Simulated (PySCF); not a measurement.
The same groups moved round the core (silole amino). All species are isolated molecules in the gas phase. One relaxed conformer stands for each flexible species; it need not be the lowest. Strings in code marks are SMILES.

These are PBE-D3(BJ)/def2-TZVP (PySCF 2.14.0) values and carry that method's errors. Excitations are Tamm–Dancoff values on a coarser integration grid. The basis has no diffuse functions, so Rydberg states are missing or too high.

| species | S1 oscillator strength | LUMO (eV) | S1–T1 gap (TDA) (eV) |
|---|---|---|---|
| `NC1=CC=C[SiH2]1` | 0.156 | -1.85 | 1.56 |
| `NC1=C[SiH2]C=C1` | 0.042 | -2.01 | 1.18 |
| `N[SiH]1C=CC=C1` | 0.001 | -2.37 | 0.99 |
